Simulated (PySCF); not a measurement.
Molecule: `[SiH2](NC)F`, CH₆FNSi.

Cartesian coordinates in Å; atom numbers follow the order of the lines, from 1:
```xyz
10

C    -1.5994   -0.2965    0.0229
N    -0.3291    0.2658   -0.3591
Si    1.2029   -0.1696    0.2703
F     2.2753    0.7622   -0.5177
H    -2.2657    0.4367    0.5129
H    -1.4515   -1.1162    0.7445
H    -2.1475   -0.7294   -0.8332
H    -0.3667    1.0212   -1.0330
H     1.3566    0.1013    1.7314
H     1.5490   -1.6004    0.0178
```

Geometry PBE0-D3(BJ)/def2-SVP throughout; GIAO in PySCF, gas phase, one conformer, non-relativistic; equivalent atoms averaged; basis pcSseg-2.

For orientation, B3LYP gives these absolute shieldings σ: C1 152.3, N2 246.7, Si3 351.4, F4 372.0, H9/H10 26.11, H5/H6/H7 28.76, H8 31.47 ppm.

A run gave: C1 153.2, N2 245.2, Si3 380.6, F4 368.8, H9/H10 26.03, H5/H6/H7 28.68, H8 31.48 ppm (absolute shieldings σ).

Q: Which functional was used in that run?
A. LDA
B. BHandHLYP
C. KT3
D. BLYP
E. WP04

A: C. Si3 tells them apart best: KT3 gives 380.6, BHandHLYP gives 373.3, BLYP gives 337.6, WP04 gives 365.4, LDA gives 312.9 ppm.

Wall times with 10 atoms in the input: WP04/pcSseg-2 NMR shielding, 15 s; BHandHLYP/pcSseg-2 NMR shielding, 18 s; LDA/pcSseg-2 NMR shielding, 35 s; B3LYP/pcSseg-2 NMR shielding, 37 s; BLYP/pcSseg-2 NMR shielding, 45 s; KT3/pcSseg-2 NMR shielding, 48 s. They ran on one thread (processor not recorded). This isn't a like-for-like benchmark.
